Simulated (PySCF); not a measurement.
Heteronuclear NMR

Geometry:
```
atom   x (Å)   y (Å)   z (Å)
  C1  -2.634   0.111   0.092
  S2  -1.317   0.817   1.116
  C3   0.091  -0.099   0.520
  C4   0.297  -1.449   0.893
 Br5  -0.961  -2.301   2.035
  N6   1.296  -2.218   0.536
  C7   2.278  -1.784  -0.240
  P8   2.480  -0.197  -0.921
  C9   1.029   0.563  -0.288
 C10   0.827   2.001  -0.674
 H11  -2.759  -0.962   0.293
 H12  -2.440   0.283  -0.976
 H13  -3.554   0.639   0.380
 H14   3.055  -2.529  -0.463
 H15  -0.148   2.141  -1.165
 H16   0.822   2.651   0.215
 H17   1.623   2.344  -1.352
```

- PBE0-D3(BJ)/def2-SVP structure
- σ from GIAO-PBE0/pcSseg-1
- run in PySCF 2.14.0 with density-fitted response routines
- one averaged value for each set of equivalent atoms, non-relativistic Hamiltonian, one computed conformer, no solvent

Task: Predict the 31P NMR data.

Result: 
```tsv
atoms	environment	σ (ppm)	δ (ppm)
P8	phosphorus bonded to 2 C, in a 6-membered ring	104.7	191.2
```

Shieldings were converted by a linear fit to measured shifts: 31P (scatter 18.7 ppm rms vs H3PO4, solution or neat liquid). Occasional misses reach two or three times the rms, and more in compound classes unlike the fitted ones.

On a 600 MHz spectrometer 31P resonates near 242.9 MHz, so 1 ppm is 242.9 Hz.

Task: Predict the 15N NMR data.

Result: 
| atoms | environment | σ (ppm) | δ (ppm) |
| --- | --- | --- | --- |
| N6 | pyridine-type ring nitrogen | -110.3 | -49.5 |

Shieldings were converted by a linear fit to measured shifts: 15N (scatter 7.2 ppm rms vs CH3NO2, solution or neat liquid). Occasional misses reach two or three times the rms, and more in compound classes unlike the fitted ones.

On a 600 MHz spectrometer 15N resonates near 60.8 MHz, so 1 ppm is 60.8 Hz.

Task: Predict the 33S NMR data.

Result: 
```csv
atoms,environment,σ (ppm),δ (ppm)
S2,sulfide sulfur,506.4,-323
```

Shieldings were converted by a linear fit to measured shifts: 33S: δ = 138.96 − 0.913σ (rms 31.7 ppm, 19 shifts vs sulfate, solution or neat liquid). A few per cent of atoms miss by over 2 rms, more outside the fitted compound classes.

Relativistic effects, spin–orbit coupling among them, are left out; they matter for Br and for the light atoms bonded to it.

Timing: the PBE0/pcSseg-1 NMR shielding run behind this (17 atoms in its input) needed 1.9 min of wall time on one thread of Arm Neoverse N1, with a peak memory of 1.1 GiB. The host was shared with other jobs, which can slow a run.
